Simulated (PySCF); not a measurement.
Isomers of H8N2Si2. All species are isolated molecules in the gas phase. One relaxed conformer stands for each flexible species; it need not be the lowest. Strings in code marks are SMILES.

The HOMO from two functionals at the same geometries (PBE0-D4/def2-TZVP), both in PySCF: PBE-D3(BJ)/def2-TZVP and B3LYP-D3(BJ)/def2-TZVP. B3LYP has the VWN-RPA correlation part, as in Gaussian. 

```
species            PBE-D3(BJ)/def2-TZVP (eV)  B3LYP-D3(BJ)/def2-TZVP (eV)
-----------------  -------------------------  ---------------------------
`N[SiH2]N[SiH3]`                       -5.99                        -7.12
`N[SiH2][SiH2]N`                       -5.73                        -6.87
`N[SiH](N)[SiH3]`                      -5.69                        -6.87
```

Over these rows, drawn at random from the members with no instability flagged (it was tested for open shells, ions and some series alone), PBE minus B3LYP-D3(BJ): mean +1.15 eV, from +1.13 eV to +1.18 eV.
